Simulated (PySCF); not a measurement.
Geometry (Å), atoms numbered from 1 in this order:
```xyz
18

Al    0.2989    1.1513   -0.7473
H     1.7809    1.7431   -0.6692
H    -0.8592    1.7992   -1.6361
N    -0.3929    0.7887    1.0620
C    -1.6793    1.3841    1.4469
Al   -0.3217   -1.1561    0.7447
H     0.8254   -1.8171    1.6382
H    -1.8097   -1.7294    0.6534
N     0.3877   -0.7926   -1.0582
C     1.6843   -1.3767   -1.4264
H     0.3126    1.0459    1.7557
H    -1.6242    2.4833    1.4987
H    -2.0306    1.0094    2.4218
H    -2.4424    1.1265    0.6985
H    -0.3062   -1.0561   -1.7606
H     2.0370   -1.0102   -2.4038
H     1.6435   -2.4773   -1.4636
H     2.4395   -1.0991   -0.6770
```

Geometry: PBE0-D3(BJ)/def2-SVP; GIAO absolute shieldings from PySCF, gas phase, non-relativistic, averaged over equivalent atoms.

At PBE/pcSseg-1 (pcSseg-2 on Al) (214 basis functions, 39 s wall time on 1 thread of an Arm Neoverse V1, shared host):
| atoms | σ (ppm) |
| --- | --- |
| Al1/Al6 | 396.3 |
| H2/H3/H7/H8 | 26.80 |
| H12/H13/H14/H16/H17/H18 | 28.61 |
| H11/H15 | 30.49 |
| N4/N9 | 227.8 |
| C5/C10 | 145.6 |

Problem. Estimate the result of repeating the calculation with B3LYP/pcSseg-1 (pcSseg-2 on Al).

Solution. 
```
                  atoms  σ at B3LYP/pcSseg-1 (pcSseg-2 on Al)  change
                Al1/Al6                                 406.9   +10.6
            H2/H3/H7/H8                                 27.28   +0.48
H12/H13/H14/H16/H17/H18                                 28.83   +0.22
                H11/H15                                 30.87   +0.38
                  N4/N9                                 229.6    +1.8
                 C5/C10                                 145.5    -0.1
```

The largest change is at Al1/Al6 (aluminium bonded to 2 N, 2 H). Cost: 214 basis functions, 26 s wall time on 1 thread of an Arm Neoverse V1, shared host.
